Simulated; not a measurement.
The numbers below are computed, except where a source is named.
Species: Au4+. Configuration: [Xe] 4f14 5d7 (the NIST ground configuration).

Level of theory: scalar-relativistic Kohn-Sham, PBE, spin-polarised, spherical densities, finite nucleus; open shells are filled with parallel spins first (spin-orbit coupling, left out, can overturn this in heavy ions); Fermi nuclear charge, rms radius 5.4371 fm (a radial shooting solver on a logarithmic mesh with Libxc functionals).

Energy parts (Ry):
| part | energy |
|---|---|
| total | -38007.1229 |
| kinetic | 42501.9792 |
| electron-nucleus | -94264.0236 |
| Hartree | 14475.9811 |
| exchange-correlation | -721.0596 |

Orbitals (lengths in bohr, moments of r in powers of bohr):
| orbital | occ. | eigenvalue (Ry) | <1/r> |
|---|---|---|---|
| 1s up | 1 | -5938.288 | 95.70 |
| 1s down | 1 | -5938.289 | 95.70 |
| 2s up | 1 | -1051.050 | 22.44 |
| 2s down | 1 | -1051.031 | 22.44 |
| 2p up | 3 | -909.4721 | 19.97 |
| 2p down | 3 | -909.4566 | 19.97 |
| 3s up | 1 | -251.0528 | 8.321 |
| 3s down | 1 | -251.0456 | 8.321 |
| 3p up | 3 | -209.9649 | 7.593 |
| 3p down | 3 | -209.9568 | 7.593 |
| 3d up | 5 | -165.9964 | 7.146 |
| 3d down | 5 | -165.9825 | 7.145 |
| 4s up | 1 | -57.53672 | 3.567 |
| 4s down | 1 | -57.51831 | 3.566 |
| 4p up | 3 | -44.05639 | 3.221 |
| 4p down | 3 | -44.03932 | 3.221 |
| 4d up | 5 | -27.84951 | 2.887 |
| 4d down | 5 | -27.82966 | 2.887 |
| 4f up | 7 | -9.85806 | 2.463 |
| 4f down | 7 | -9.82953 | 2.467 |
| 5s up | 1 | -11.84963 | 1.465 |
| 5s down | 1 | -11.72093 | 1.473 |
| 5p up | 3 | -8.24429 | 1.254 |
| 5p down | 3 | -8.08626 | 1.261 |
| 5d up | 5 | -4.11892 | 0.9380 |
| 5d down | 2 | -3.94289 | 0.9363 |

The highest occupied level is 5d down at -53.646 eV. The density falls to 0.001 e/bohr^3 at r = 3.11 bohr. The spin density at the nucleus is -19.89 e/bohr^3 (1s -0.22, 2s -2.46, 3s 0.08, 4s 2.80, 5s -20.08). Summed over all electrons, <r^2> = 33.69 bohr^2, which gives a Langevin (diamagnetic) susceptibility term of -26.7 x 10^-6 cm^3/mol. Spin moment in Bohr magnetons: 3. For comparison, the ionisation energy in NIST's Atomic Spectra Database is 60 eV (theoretical). In exact Kohn-Sham theory the highest level is minus the ionisation energy, but local and semilocal functionals leave it too shallow, through self-interaction and a potential that decays too fast; potentials with the right tail come closer.

Time and hardware: the run behind this needed 0.27 s (wall time) on one thread (processor not recorded).
